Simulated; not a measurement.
Values are calculated unless marked as measured or tabulated.
Q: Es30+, 69 electrons, occupied as [Xe] 4f14 5d1. Code: a radial shooting solver on a logarithmic mesh with Libxc functionals. Model: Dirac Kohn-Sham, PBE, spin-unpolarised, spherical densities, finite nucleus; open shells fill j = l - 1/2 first; Fermi nuclear charge, rms radius 5.85 fm (estimated from 0.836 A^(1/3) + 0.57 fm). Some entries of the table are withheld. Estimate them.

orbital  occ.  eigenvalue (Ry)  <r> (bohr)
1s1/2       2        -10250.14     0.01220
2s1/2       2        -2021.594     0.05031
2p1/2       2        -1959.406     0.04024
2p3/2       4        -1551.500     0.05147
3s1/2       2              (1)      0.1314
3p1/2       2        -539.5317      0.1227
3p3/2       4        -443.5209      0.1428
3d3/2       4        -397.8430      0.1225
3d5/2       6        -379.2238      0.1283
4s1/2       2        -195.2758      0.2823
4p1/2       2        -181.7674      0.2790
4p3/2       4        -155.4334      0.3164
4d3/2       4        -134.0620      0.3093
4d5/2       6        -129.3070      0.3199
4f5/2       6        -101.2476      0.3005
4f7/2       8        -99.90734      0.3054
5s1/2       2        -87.64889      0.5484
5p1/2       2        -81.79190      0.5584
5p3/2       4        -73.70327      0.6164
5d3/2       1        -64.63433      0.6401
5d5/2       0        -63.19559      0.6555
6s1/2       0        -49.98903         (2)
6p1/2       0        -47.21092      0.9514
6p3/2       0        -43.72528       1.026

A: 
(1) 3s1/2 eigenvalue (Ry): -568.5248
(2) 6s1/2 <r> (bohr): 0.9271

Timing: the run behind this took 0.17 s of wall time on one thread (processor not recorded).
